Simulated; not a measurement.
Reaction (ligand exchange at the Si–C bond): `[SiH3]C(Cl)I` + `C[SiH](O)S` → `C[SiH](S)O[SiH3]` + `ClCI`

Program: an electronic-structure code. Geometries: PBE0-D4/def2-TZVP. ΔE: electronic, gas phase. CCSD(T)/CBS is the MP2 limit (def2-TZVPP, def2-QZVPP) plus CCSD(T) − MP2 in def2-TZVPP, frozen cores. Functionals use def2-TZVPP. def2 core potentials past Kr. For I outer-core shells are correlated without core-valence functions, which leaves a few kJ/mol of doubt a bond. One conformer a species, not always the lowest.

(1) Is it downhill or uphill in electronic energy at CCSD(T)/CBS, and by how much? (Best estimate.)

(2) What do these levels give: r2SCAN-D4, PBE0-D4, CCSD/def2-TZVPP, MP2/def2-QZVPP, SCS-MP2/def2-QZVPP, MP2/CBS(def2)? (An estimate is asked.)

Largest T1 diagnostic among the species: 0.011.

Results:

(1) Computed: Downhill: ΔE = -104.4 kJ/mol.

(2) The program gave: r2SCAN-D4 -105.3, PBE0-D4 -100.2, CCSD/def2-TZVPP -110.6, MP2/def2-QZVPP -103.9, SCS-MP2/def2-QZVPP -110.1, MP2/CBS(def2) -102.6 kJ/mol.

From PBE to PBE0 (25 % exact exchange), in def2-TZVPP and without D4, ΔE moves by −6.9 kJ/mol. In def2-TZVPP, CCSD(T) changes the Hartree–Fock value by +27.7 kJ/mol (the triples alone add +4.6 kJ/mol) and MP2 changes it by +29.5 kJ/mol.

Wall times of runs on species here (5 to 13 atoms): PBE0-D4/def2-TZVPP single point (4 runs), 1.2 to 6.5 s each; PBE0-D4/def2-TZVP vibrational analysis (3 runs), 19 s to 3.9 min each. They ran on 2 to 4 threads of Arm Neoverse V1 or Arm Neoverse V2 (where recorded). Some hosts were shared with other jobs. The program was a development build.
